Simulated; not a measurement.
Reactions of FH₅O₄Si₂ (`O[Si](O)(O)O[SiH2]F`).

Isolated molecules relaxed with PBE0-D4/def2-TZVP; ΔE leaves out vibrations. CBS: MP2 limit from def2 TZ/QZ plus the TZ coupled-cluster correction, frozen cores. This one scheme is used for every species. Functionals use def2-TZVPP. One conformer a species, not always the lowest.

| reaction | r2SCAN-D4 (eV) | CCSD(T)/CBS(def2) (eV) |
| --- | --- | --- |
| `O[Si](O)(O)O[SiH2]F` + `[CH3][AlH][SiH3]` → `O[SiH](O)O[SiH2]F` + `[CH3][Al]([OH])[SiH3]` | -0.29 | -0.30 |
| `O[Si](O)(O)O[SiH2]F` + `CO[SiH2]Cl` → `F[SiH2]O[SiH2]Cl` + `CO[Si](O)(O)O` | 0.12 | 0.11 |
| `O[Si](O)(O)O[SiH2]F` + `CN(C)[SiH3]` → `O[SiH](O)O[SiH2]F` + `CN(C)[SiH2]O` | 0.12 | 0.09 |
| `O[Si](O)(O)O[SiH2]F` + `[SiH3]N[SiH3]` → `F[SiH2]N([SiH3])[SiH3]` + orthosilicic acid | 0.49 | 0.48 |
| `O[Si](O)(O)O[SiH2]F` + `C#COCC` → `CCO[Si](O)(O)O` + `C#CO[SiH2]F` | 0.43 | 0.41 |
| `O[Si](O)(O)O[SiH2]F` + `O[SiH]` → `O[SiH2]O[Si](O)(O)O` + `F[SiH]` | 0.16 | 0.14 |
| `O[Si](O)(O)O[SiH2]F` + `CO[SiH2]S` → `CO[SiH2]S[SiH2]F` + orthosilicic acid | 0.53 | 0.57 |

Largest T1 diagnostic: 0.016, for `O[SiH]`.

Wall-clock times of runs on species here: PBE0-D4/def2-TZVP vibrational analysis (15 runs), 3.7 s to 4.3 min each. They ran on 2 to 4 threads of various AMD EPYC, Arm Neoverse and Intel Xeon processors (where recorded), plus one NVIDIA H100 GPU for one of the runs. Some shared hosts and GPUs; development build.
